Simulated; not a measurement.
A nudged elastic band was laid between two geometries of C2H7B + H2S (13 atoms, charge 0, multiplicity 1).

All numbers below come from RHF/6-31G*.

| Quantity | Value |
| --- | --- |
| movable images | 5 |
| climbing image | yes |
| spring | 2.0 to 10.0 eV/Å², energy-weighted |
| optimiser | quadratic models (default) |
| start path | through a guess of the saddle point |
| force threshold | 0.05 eV/Å |
| iteration limit | 60 |
| end points | relaxed |

First end point:

```xyz
13
Properties=species:S:1:pos:R:3
B -0.032 -0.443 -0.238
H -0.088 -0.843 0.891
C 1.393 -0.248 -0.892
H 1.733 -1.232 -1.227
H 1.396 0.400 -1.764
H 2.143 0.103 -0.188
C -1.395 -0.249 -1.015
H -1.882 -1.220 -1.125
H -2.089 0.361 -0.439
H -1.294 0.187 -2.004
S -0.074 2.949 1.697
H 1.233 3.085 1.880
H -0.253 2.215 2.787
```

Last end point:

```xyz
13
Properties=species:S:1:pos:R:3
B -0.012 0.904 -0.581
H -0.061 -1.192 3.233
C 1.378 0.181 -0.808
H 1.284 -0.900 -0.737
H 1.711 0.394 -1.826
H 2.171 0.501 -0.139
C -1.364 0.247 -1.080
H -1.580 -0.625 -0.463
H -2.231 0.899 -1.041
H -1.260 -0.122 -2.099
S -0.136 2.526 0.236
H 1.139 2.744 0.537
H -0.249 -0.494 3.130
```

Q: What changes between the two ends?

A: Bonds broken: B1–H2, S11–H13. Bonds formed: B1–S11, H2–H13. C2H7B + H2S becomes C2H7BS + H2.

Q: Give the energies along the band, and the barrier.

A: The forces met the threshold. The highest image is number 3 of 0 to 6, 39.8 kcal/mol above the first end and 51.2 kcal/mol above the last; the last end lies 11.3 kcal/mol below the first. Another band between the same ends (5 images) ends at a top of the same energy, where a vibrational analysis finds 1 clearly imaginary mode. The orbitals stay closed-shell, which can raise the energy where a bond breaks towards radicals; this wasn't checked here.

```json
{"image": "0", "path coordinate (Å)": "0.00", "energy (kcal/mol)": "0.0", "B1–H2 (Å)": "1.20", "S11–H13 (Å)": "1.33", "B1–S11 (Å)": "3.91"}
{"image": "1", "path coordinate (Å)": "1.86", "energy (kcal/mol)": "3.2", "B1–H2 (Å)": "1.20", "S11–H13 (Å)": "1.33", "B1–S11 (Å)": "3.13"}
{"image": "2", "path coordinate (Å)": "2.69", "energy (kcal/mol)": "19.5", "B1–H2 (Å)": "1.21", "S11–H13 (Å)": "1.36", "B1–S11 (Å)": "2.49"}
{"image": "3", "path coordinate (Å)": "3.18", "energy (kcal/mol)": "39.8", "B1–H2 (Å)": "1.30", "S11–H13 (Å)": "1.62", "B1–S11 (Å)": "2.14"}
{"image": "4", "path coordinate (Å)": "3.70", "energy (kcal/mol)": "18.7", "B1–H2 (Å)": "1.65", "S11–H13 (Å)": "2.11", "B1–S11 (Å)": "1.94"}
{"image": "5", "path coordinate (Å)": "4.61", "energy (kcal/mol)": "-5.2", "B1–H2 (Å)": "2.45", "S11–H13 (Å)": "2.73", "B1–S11 (Å)": "1.84"}
{"image": "6", "path coordinate (Å)": "7.21", "energy (kcal/mol)": "-11.3", "B1–H2 (Å)": "4.35", "S11–H13 (Å)": "4.18", "B1–S11 (Å)": "1.82"}
```

Q: What is the geometry of the highest image?

A: 
```xyz
13
Properties=species:S:1:pos:R:3
B -0.035 0.277 0.055
H -0.121 -0.280 1.227
C 1.412 -0.008 -0.547
H 1.492 -1.056 -0.829
H 1.582 0.581 -1.445
H 2.226 0.201 0.142
C -1.400 0.022 -0.729
H -1.494 -1.034 -0.973
H -2.289 0.304 -0.171
H -1.412 0.576 -1.664
S -0.151 2.272 0.818
H 1.135 2.459 1.091
H -0.154 0.750 1.386
```

Run time: 110 s on 1 thread of Arm Neoverse V1 (shared host), peak memory 0.16 GiB.
